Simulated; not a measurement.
Nudged elastic band run: ClF₃H₃OW

The input (input.yaml):

```yaml
crystal:
  periodic: [false, false, false]
  atoms:
    - { symbol: W, position_ang: [-0.094815, -0.111383, 0.479504] }
    - { symbol: F, position_ang: [-0.97612, -1.315439, 1.550339] }
    - { symbol: Cl, position_ang: [1.941874, -1.309802, 0.848734] }
    - { symbol: F, position_ang: [-1.450127, 1.160008, 0.935868] }
    - { symbol: H, position_ang: [-1.167708, -0.301653, -0.763055] }
    - { symbol: H, position_ang: [0.015414, -1.17924, -0.777239] }
    - { symbol: F, position_ang: [0.819642, 1.207955, -0.386207] }
    - { symbol: O, position_ang: [0.643134, 0.810888, 2.566854] }
    - { symbol: H, position_ang: [0.424309, 0.367566, 3.392299] }
magnetization:
  spin_polarized: true
  initial_magnetization: 1
basis:
  gaussian: { orbitals: def2-SVP }
hamiltonian:
  xc: hf
neb:
  order_check: false
  images: 7
  f_tol: 0.05
  max_iterations: 60
  final_atoms:
    - { symbol: W, position_ang: [0.04692564, 0.39148896, -0.05130922] }
    - { symbol: F, position_ang: [-0.77002842, -0.0655157, 2.28002719] }
    - { symbol: Cl, position_ang: [2.0686232, 0.0946081, 1.17778725] }
    - { symbol: F, position_ang: [-1.21639631, 1.68789334, 0.41322177] }
    - { symbol: H, position_ang: [-1.22921115, -0.55746462, -0.54760157] }
    - { symbol: H, position_ang: [0.06328328, -1.24877323, 0.21732785] }
    - { symbol: F, position_ang: [0.68632924, 0.86818415, -1.71775697] }
    - { symbol: O, position_ang: [-0.21213241, -1.00739301, 3.11540917] }
    - { symbol: H, position_ang: [0.71820992, -0.83412799, 2.95999153] }
  initial_path:
    images:
      - { positions_ang: [[-0.094815, -0.111383, 0.479504], [-0.97612, -1.315439, 1.550339], [1.941874, -1.309802, 0.848734], [-1.450127, 1.160008, 0.935868], [-1.167708, -0.301653, -0.763055], [0.015414, -1.17924, -0.777239], [0.819642, 1.207955, -0.386207], [0.643134, 0.810888, 2.566854], [0.424309, 0.367566, 3.392299]] }
      - { positions_ang: [[-0.06126812, -0.07337069, 0.3607645], [-0.74715616, -1.00122219, 1.6877123], [2.06285575, -0.95732293, 0.66676136], [-1.09029388, 1.3420126, 0.724315], [-1.29529529, -0.22676887, -0.59207857], [0.03306408, -1.30364986, -0.60157508], [0.64651853, 0.9379888, -0.7499806], [0.44913614, 0.57544757, 2.83173996], [0.15804195, 0.03578558, 3.51943813]] }
      - { positions_ang: [[-0.02772124, -0.03535838, 0.24202499], [-0.51819232, -0.68700538, 1.82508559], [2.1838375, -0.60484386, 0.48478873], [-0.73046075, 1.5240172, 0.512762], [-1.42288258, -0.15188473, -0.42110213], [0.05071416, -1.42805971, -0.42591116], [0.47339507, 0.66802259, -1.11375419], [0.25513828, 0.34000713, 3.09662592], [-0.1082251, -0.29599484, 3.64657726]] }
      - { positions_ang: [[0.00582564, 0.00265392, 0.12328549], [-0.28922848, -0.37278858, 1.96245889], [2.30481924, -0.25236479, 0.30281609], [-0.37062763, 1.70602179, 0.30120899], [-1.55046987, -0.0770006, -0.2501257], [0.06836423, -1.55246957, -0.25024724], [0.3002716, 0.39805639, -1.47752779], [0.06114042, 0.1045667, 3.36151188], [-0.37449215, -0.62777527, 3.77371638]] }
      - { positions_ang: [[0.03937253, 0.04066623, 0.00454598], [-0.06026465, -0.05857177, 2.09983218], [2.42580099, 0.10011428, 0.12084346], [-0.01079451, 1.88802639, 0.08965599], [-1.67805717, -0.00211647, -0.07914927], [0.08601431, -1.67687943, -0.07458332], [0.12714813, 0.12809018, -1.84130138], [-0.13285744, -0.13087374, 3.62639784], [-0.6407592, -0.95955569, 3.90085551]] }
      - { positions_ang: [[0.04126081, 0.12837191, -0.00941782], [-0.23770559, -0.06030775, 2.14488093], [2.33650654, 0.09873774, 0.38507941], [-0.31219496, 1.83799313, 0.17054744], [-1.56584566, -0.1409535, -0.19626234], [0.08033155, -1.56985288, -0.00160553], [0.26694341, 0.31311367, -1.81041528], [-0.15267618, -0.35000356, 3.49865067], [-0.30101692, -0.92819876, 3.66563952]] }
      - { positions_ang: [[0.04314908, 0.21607759, -0.02338162], [-0.41514653, -0.06204373, 2.18992968], [2.2472121, 0.09736119, 0.64931535], [-0.61359541, 1.78795986, 0.25143888], [-1.45363416, -0.27979054, -0.31337542], [0.0746488, -1.46282633, 0.07137226], [0.40673869, 0.49813717, -1.77952917], [-0.17249492, -0.56913337, 3.37090351], [0.03872536, -0.89684184, 3.43042352]] }
      - { positions_ang: [[0.04503736, 0.30378327, -0.03734542], [-0.59258747, -0.06377972, 2.23497844], [2.15791765, 0.09598465, 0.9135513], [-0.91499586, 1.7379266, 0.33233032], [-1.34142266, -0.41862758, -0.43048849], [0.06896604, -1.35579978, 0.14435006], [0.54653396, 0.68316066, -1.74864307], [-0.19231367, -0.78826319, 3.24315634], [0.37846764, -0.86548491, 3.19520753]] }
      - { positions_ang: [[0.04692564, 0.39148896, -0.05130922], [-0.77002842, -0.0655157, 2.28002719], [2.0686232, 0.0946081, 1.17778725], [-1.21639631, 1.68789334, 0.41322177], [-1.22921115, -0.55746462, -0.54760157], [0.06328328, -1.24877323, 0.21732785], [0.68632924, 0.86818415, -1.71775697], [-0.21213241, -1.00739301, 3.11540917], [0.71820992, -0.83412799, 2.95999153]] }
```

Launched with:

```bash
$ dft run input.yaml --threads 4 --pin off --max-ram 5120MiB --backend cpu --events-out ev --progress --plain --runs-dir out
```

Output, in part (warnings, iteration lines, the closing report on the highest movable image, with atoms numbered from 0):

```
NEB end point (image 0): max|allowed force component| = 2.073e-2 eV/Å (the criterion of neb.relax_end_points is 1.000e-2)
NEB end point (image 8): max|allowed force component| = 8.869e-3 eV/Å (the criterion of neb.relax_end_points is 1.000e-2)
NEB iter   1: max|band force component| = 3.172e2 eV/Å  barrier→ = 54.8889 eV  barrier← = 51.7881 eV  Δτ_max = 0.1992 Å  (4058 SCF iters)
NEB iter   2: max|band force component| = 7.337e1 eV/Å  barrier→ = 14.5676 eV  barrier← = 11.4669 eV  Δτ_max = 0.2000 Å  (531 SCF iters)
NEB iter   3: max|band force component| = 5.338e1 eV/Å  barrier→ = 9.6974 eV  barrier← = 6.5966 eV  Δτ_max = 0.2000 Å  (431 SCF iters)
NEB iter   4: max|band force component| = 3.195e1 eV/Å  barrier→ = 6.1663 eV  barrier← = 3.0656 eV  Δτ_max = 0.1958 Å  (413 SCF iters)
NEB iter   5: max|band force component| = 1.760e1 eV/Å  barrier→ = 4.6121 eV  barrier← = 1.5113 eV  Δτ_max = 0.1801 Å  (413 SCF iters)
NEB iter   6: max|band force component| = 4.492e0 eV/Å  barrier→ = 4.1464 eV  barrier← = 1.0456 eV  Δτ_max = 0.0905 Å  (456 SCF iters)
NEB iter   7: max|band force component| = 2.764e0 eV/Å  barrier→ = 4.1212 eV  barrier← = 1.0204 eV  Δτ_max = 0.0469 Å  (435 SCF iters)
NEB iter   8: max|band force component| = 2.241e0 eV/Å  barrier→ = 4.1255 eV  barrier← = 1.0247 eV  Δτ_max = 0.0226 Å  (478 SCF iters)
NEB iter   9: max|band force component| = 2.033e0 eV/Å  barrier→ = 4.0307 eV  barrier← = 0.9300 eV  Δτ_max = 0.0450 Å  (475 SCF iters)
NEB iter  10: max|band force component| = 1.703e0 eV/Å  barrier→ = 3.8359 eV  barrier← = 0.7352 eV  Δτ_max = 0.0453 Å  (479 SCF iters)
NEB iter  11: max|band force component| = 1.649e0 eV/Å  barrier→ = 3.6412 eV  barrier← = 0.5404 eV  Δτ_max = 0.0451 Å  (383 SCF iters)
NEB iter  12: max|band force component| = 1.022e0 eV/Å  barrier→ = 3.5268 eV  barrier← = 0.4260 eV  Δτ_max = 0.0451 Å  (382 SCF iters)
NEB iter  13: max|band force component| = 8.103e-1 eV/Å  barrier→ = 3.4970 eV  barrier← = 0.3962 eV  Δτ_max = 0.0899 Å  (363 SCF iters)
NEB iter  14: max|band force component| = 6.112e-1 eV/Å  barrier→ = 3.4173 eV  barrier← = 0.3166 eV  Δτ_max = 0.1787 Å  (388 SCF iters)
NEB iter  15: max|band force component| = 5.734e-1 eV/Å  barrier→ = 3.2921 eV  barrier← = 0.1914 eV  Δτ_max = 0.1694 Å  (471 SCF iters)
NEB iter  16: max|band force component| = 4.856e-1 eV/Å  barrier→ = 3.2576 eV  barrier← = 0.1568 eV  CI = image 6  Δτ_max = 0.1770 Å  (389 SCF iters)
NEB iter  17: max|band force component| = 6.381e-1 eV/Å  barrier→ = 3.2528 eV  barrier← = 0.1521 eV  CI = image 5  Δτ_max = 0.0888 Å  (394 SCF iters)
NEB iter  18: max|band force component| = 5.408e-1 eV/Å  barrier→ = 3.2408 eV  barrier← = 0.1401 eV  CI = image 5  Δτ_max = 0.1700 Å  (379 SCF iters)
NEB iter  19: max|band force component| = 7.430e-1 eV/Å  barrier→ = 3.2422 eV  barrier← = 0.1414 eV  CI = image 7  Δτ_max = 0.0945 Å  (387 SCF iters)
NEB iter  20: max|band force component| = 3.483e-1 eV/Å  barrier→ = 3.2453 eV  barrier← = 0.1445 eV  CI = image 7  Δτ_max = 0.1763 Å  (423 SCF iters)
NEB iter  21: max|band force component| = 1.571e-1 eV/Å  barrier→ = 3.2502 eV  barrier← = 0.1494 eV  CI = image 7  Δτ_max = 0.1530 Å  (477 SCF iters)
NEB iter  22: max|band force component| = 4.047e-1 eV/Å  barrier→ = 3.2532 eV  barrier← = 0.1525 eV  CI = image 7  Δτ_max = 0.0773 Å  (444 SCF iters)
NEB iter  23: max|band force component| = 1.452e-1 eV/Å  barrier→ = 3.2514 eV  barrier← = 0.1507 eV  CI = image 7  Δτ_max = 0.0976 Å  (382 SCF iters)
NEB iter  24: max|band force component| = 9.431e-2 eV/Å  barrier→ = 3.2516 eV  barrier← = 0.1508 eV  CI = image 7  Δτ_max = 0.1564 Å  (371 SCF iters)
NEB iter  25: max|band force component| = 1.264e-1 eV/Å  barrier→ = 3.2515 eV  barrier← = 0.1508 eV  CI = image 7  Δτ_max = 0.0780 Å  (426 SCF iters)
NEB iter  26: max|band force component| = 1.255e-1 eV/Å  barrier→ = 3.2515 eV  barrier← = 0.1507 eV  CI = image 7  Δτ_max = 0.0778 Å  (366 SCF iters)
NEB iter  27: max|band force component| = 9.815e-2 eV/Å  barrier→ = 3.2515 eV  barrier← = 0.1507 eV  CI = image 7  Δτ_max = 0.0779 Å  (362 SCF iters)
NEB iter  28: max|band force component| = 8.648e-2 eV/Å  barrier→ = 3.2515 eV  barrier← = 0.1507 eV  CI = image 7  Δτ_max = 0.0779 Å  (360 SCF iters)
NEB iter  29: max|band force component| = 8.982e-2 eV/Å  barrier→ = 3.2515 eV  barrier← = 0.1507 eV  CI = image 7  Δτ_max = 0.0390 Å  (400 SCF iters)
NEB iter  30: max|band force component| = 8.864e-2 eV/Å  barrier→ = 3.2515 eV  barrier← = 0.1507 eV  CI = image 7  Δτ_max = 0.0389 Å  (363 SCF iters)
NEB iter  31: max|band force component| = 8.432e-2 eV/Å  barrier→ = 3.2515 eV  barrier← = 0.1507 eV  CI = image 7  Δτ_max = 0.0390 Å  (364 SCF iters)
NEB iter  32: max|band force component| = 7.862e-2 eV/Å  barrier→ = 3.2515 eV  barrier← = 0.1507 eV  CI = image 7  Δτ_max = 0.0392 Å  (368 SCF iters)
NEB iter  33: max|band force component| = 1.231e-1 eV/Å  barrier→ = 3.2515 eV  barrier← = 0.1507 eV  CI = image 7  Δτ_max = 0.0391 Å  (375 SCF iters)
NEB iter  34: max|band force component| = 1.618e-1 eV/Å  barrier→ = 3.2515 eV  barrier← = 0.1507 eV  CI = image 7  Δτ_max = 0.0785 Å  (416 SCF iters)
NEB iter  35: max|band force component| = 1.450e-1 eV/Å  barrier→ = 3.2514 eV  barrier← = 0.1507 eV  CI = image 7  Δτ_max = 0.0784 Å  (391 SCF iters)
NEB iter  36: max|band force component| = 1.206e-1 eV/Å  barrier→ = 3.2514 eV  barrier← = 0.1507 eV  CI = image 7  Δτ_max = 0.0785 Å  (388 SCF iters)
NEB iter  37: max|band force component| = 1.306e-1 eV/Å  barrier→ = 3.2514 eV  barrier← = 0.1507 eV  CI = image 7  Δτ_max = 0.0393 Å  (437 SCF iters)
NEB iter  38: max|band force component| = 1.132e-1 eV/Å  barrier→ = 3.2514 eV  barrier← = 0.1507 eV  CI = image 7  Δτ_max = 0.0396 Å  (429 SCF iters)
NEB iter  39: max|band force component| = 8.220e-2 eV/Å  barrier→ = 3.2514 eV  barrier← = 0.1507 eV  CI = image 7  Δτ_max = 0.0396 Å  (386 SCF iters)
NEB iter  40: max|band force component| = 4.709e-2 eV/Å  barrier→ = 3.2514 eV  barrier← = 0.1506 eV  CI = image 7  Δτ_max = 0.0000 Å  (2350 SCF iters)
Total energy: -24497.97737312 eV, -900.2840631366 hartree
Atom 0 at     0.137924     0.387063    -0.216551 Å, force    -0.000185     0.000299     0.000194 eV/Å
Atom 1 at    -0.651875    -0.068396     2.326147 Å, force     0.000764     0.001801    -0.000413 eV/Å
Atom 2 at     2.255241     0.174335     0.765759 Å, force     0.000083    -0.000021    -0.000175 eV/Å
Atom 3 at    -1.033515     1.720199     0.379182 Å, force     0.000121    -0.000061    -0.000339 eV/Å
Atom 4 at    -1.231380    -0.550534    -0.407757 Å, force    -0.000145    -0.000264     0.000124 eV/Å
Atom 5 at     0.190302    -1.233283     0.153912 Å, force     0.000512    -0.000214     0.000966 eV/Å
Atom 6 at     0.514492     0.755583    -1.987302 Å, force    -0.000372     0.000150     0.000158 eV/Å
Atom 7 at     0.108077    -0.467833     3.393681 Å, force    -0.001216    -0.001082    -0.001018 eV/Å
Atom 8 at    -0.133663    -1.388233     3.440025 Å, force     0.000439    -0.000607     0.000502 eV/Å
Dipole moment:    -0.178087    -0.605640     0.430836 e Å
```

The forces met the threshold. The profile has 2 maxima (images 4, 7) with wells between them (image 5): this band takes more than one step, which may be the mechanism or a detour left from its start path. Neighbouring images differ by up to 2.6 eV, so the band resolves the path poorly. A vibrational analysis at the climbing image gives one clearly imaginary mode, 107i cm⁻¹: a first-order saddle point.

Final band (atoms are numbered from 1 in the order of the input):

```tsv
image	path coordinate (Å)	energy (kJ/mol)	W1–O8 (Å)	F2–O8 (Å)
0	0.00	0.0	2.40	2.86
1	1.49	38.8	3.18	2.77
2	2.99	55.7	4.33	2.97
3	4.48	61.9	4.37	2.78
4	5.98	311.7	4.00	1.37
5	7.47	305.0	3.44	1.37
6	8.97	311.4	3.53	1.37
7	10.48	313.7	3.71	1.37
8	11.91	299.2	3.47	1.38
```

Time of the run: 12 min on 4 threads of AMD EPYC 7B13 (Zen 3), with other jobs on the host, peak memory 0.5 GiB.
